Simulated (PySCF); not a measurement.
SSn (SMILES [S]=[Sn]), singlet, at a GFN2-xTB geometry (such geometries of metal compounds can be far from the true shape) (core potentials on Sn). Base run: PySCF with DF-B3LYP/def2-TZVPD.

Here is a job for PySCF.
```python
from pyscf import gto, scf, dft
import numpy

mol = gto.M(
    atom='''
Sn   -0.000000   -0.000000   -0.541068
S     0.000000    0.000000    1.690837
''',
    basis='def2-tzvpd',
    ecp={'Sn': 'def2-tzvpd'},
    charge=0,
    spin=0,
    verbose=4,
)
print('smallest overlap eigenvalue', numpy.linalg.eigvalsh(mol.intor('int1e_ovlp'))[0])

mf = dft.RKS(mol)
mf.xc = 'b3lyp'
mf = mf.density_fit(auxbasis='def2-universal-jkfit')
mf.kernel()
```

Each row names what was changed in the base input. The remove_linear_dep_ rows call `scf.addons.remove_linear_dep_(mf, threshold=t, lindep=t)`, with the trigger `lindep` set to the same value t as the threshold.

```
change                               ΔE vs base (mEh)  basis functions  orbitals kept  dipole (D)  SCF cycles        outcome
-----------------------------------  ----------------  ---------------  -------------  ----------  ----------  -------------
base                                            0.000              102            102        3.52          12      converged
cart = on                                           ?                ?              ?           ?          12      converged
remove_linear_dep_ threshold = 1e-5             0.000              102            102        3.52          12      converged
remove_linear_dep_ threshold = 1e-4             0.000              102            102        3.52          12      converged
remove_linear_dep_ threshold = 1e-8             0.000              102            102        3.52          12      converged
remove_linear_dep_ threshold = 1e-3                 -              102              -           -          50  not converged
remove_linear_dep_ threshold = 1e-2                 -              102              -           -          50  not converged
remove_linear_dep_ threshold = 1e-6             0.000              102            102        3.52          12      converged
```

Some entries are withheld; supply them.


- cart = on, ΔE vs base (mEh): -1.721
- cart = on, basis functions: 118
- cart = on, orbitals kept: 118
- cart = on, dipole (D): 3.51
